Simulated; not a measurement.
Bi XXXVI, configuration [Kr] 4d10 4f2 (the NIST ground configuration). All-electron calculation, Dirac Kohn-Sham, BLYP, spin-unpolarised, spherical densities, finite nucleus; open shells fill j = l - 1/2 first; Fermi nuclear charge, rms radius 5.5211 fm. Program: a radial shooting solver on a logarithmic mesh with Libxc functionals.

Radial electron density D(r) = 4 pi r^2 rho(r):

r (bohr),D(r) (e/bohr)
0.001013,13.74
0.001308,19.70
0.001703,28.10
0.0022,38.91
0.002842,52.57
0.003672,68.85
0.004743,86.68
0.006127,103.8
0.007914,116.9
0.01022,122.5
0.01331,119.3
0.0172,111.4
0.02221,108.7
0.02869,120.2
0.03706,142.9
0.04788,156.9
0.06185,146.0
0.07989,127.1
0.104,133.0
0.1344,145.5
0.1736,115.7
0.2242,71.33
0.2896,69.64
0.3741,71.70
0.4833,39.00
0.6243,9.418
0.8129,0.8081
1.05,0.02411
1.356,0.0001719

D(r) has 4 maxima, at r = 0.0106, 0.0486, 0.131, 0.337 bohr, and minima at 0.0208, 0.0865, 0.253 bohr, inside which lie 2.03, 11.08, 29.36 electrons.

Run time: the run behind this took 0.17 s on one thread (processor not recorded).
